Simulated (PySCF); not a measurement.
Highest occupied level (eV) of eight silicon and germanium compounds: PBE beside CAM-B3LYP, computed with PySCF for isolated molecules in the bases named; differences from unrounded values. The eight are the first of their class met in an unordered collection, after screening for sound electronic states; none was chosen by its value. Each molecule has one DFT geometry for both levels.

```json
[
 {"molecule": "CH6FNO2Si, SMILES CO[Si](N)(O)F", "basis": "def2-TZVP", "CAM-B3LYP": "-9.50", "PBE": "-6.47", "difference": "3.03"},
 {"molecule": "H7P3Si, SMILES P[SiH](P)P", "basis": "def2-TZVP", "CAM-B3LYP": "-8.56", "PBE": "-6.30", "difference": "2.26"},
 {"molecule": "C₄H₇NSi, SMILES C1=CCN=C[SiH2]1", "basis": "def2-TZVP", "CAM-B3LYP": "-8.06", "PBE": "-5.32", "difference": "2.74"},
 {"molecule": "siletan-3-ol (C3H8OSi), SMILES C1(C[SiH2]C1)O", "basis": "def2-TZVP", "CAM-B3LYP": "-8.96", "PBE": "-6.06", "difference": "2.91"},
 {"molecule": "Si(H)(Me)2(PH2) (C2H9PSi), SMILES C[SiH](C)P", "basis": "def2-TZVP", "CAM-B3LYP": "-8.47", "PBE": "-6.10", "difference": "2.37"},
 {"molecule": "CH9ClN2Si2, SMILES C[Si@@](N)(Cl)[SiH2]N", "basis": "def2-TZVP", "CAM-B3LYP": "-8.21", "PBE": "-5.62", "difference": "2.58"},
 {"molecule": "C3H8OSi, SMILES O[C@H]1C[C@H]1[SiH3]", "basis": "def2-TZVP", "CAM-B3LYP": "-9.11", "PBE": "-6.25", "difference": "2.86"},
 {"molecule": "C4H9FSi, SMILES C[SiH2]/C(=C/C)F", "basis": "def2-TZVP", "CAM-B3LYP": "-8.52", "PBE": "-6.00", "difference": "2.52"}
]
```

PBE lies below CAM-B3LYP in 0 and above it in 8 of the eight; the mean signed difference is 2.66 and the largest 3.03 eV.
